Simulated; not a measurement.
The numbers below are computed, except where a source is named.
Ra61+, configuration [Ar] 3d9. Level of theory: Dirac Kohn-Sham, BLYP, spin-unpolarised, spherical densities, finite nucleus; open shells fill j = l - 1/2 first; Fermi nuclear charge, rms radius 5.7211 fm (a radial shooting solver on a logarithmic mesh with Libxc functionals).

Normalised radial functions P(r) = r R(r) (large component), r in bohr:

| r | 3d3/2 |
|---|---|
| 0.001463 | 0.0005 |
| 0.001845 | 0.0009 |
| 0.002346 | 0.0016 |
| 0.002958 | 0.0026 |
| 0.003731 | 0.0045 |
| 0.004743 | 0.0080 |
| 0.005981 | 0.0138 |
| 0.007604 | 0.0245 |
| 0.009589 | 0.0427 |
| 0.01219 | 0.0755 |
| 0.01537 | 0.1296 |
| 0.01939 | 0.2191 |
| 0.02465 | 0.3687 |
| 0.03108 | 0.5915 |
| 0.03951 | 0.9254 |
| 0.04983 | 1.3546 |
| 0.06335 | 1.8777 |
| 0.07989 | 2.3719 |
| 0.1007 | 2.7107 |
| 0.1281 | 2.7301 |
| 0.1615 | 2.3487 |
| 0.2053 | 1.6401 |
| 0.259 | 0.9051 |
| 0.3292 | 0.3537 |
| 0.4151 | 0.0960 |
| 0.5236 | 0.0162 |
| 0.6656 | 0.0013 |
| 0.8394 | 0.0001 |

3d3/2: eigenvalue -6806.8 eV, 0 radial nodes, <r> = 0.137 bohr, 90 % of the charge inside 0.212 bohr.

Cost: the run behind this took 0.06 s of wall time on one thread (processor not recorded).
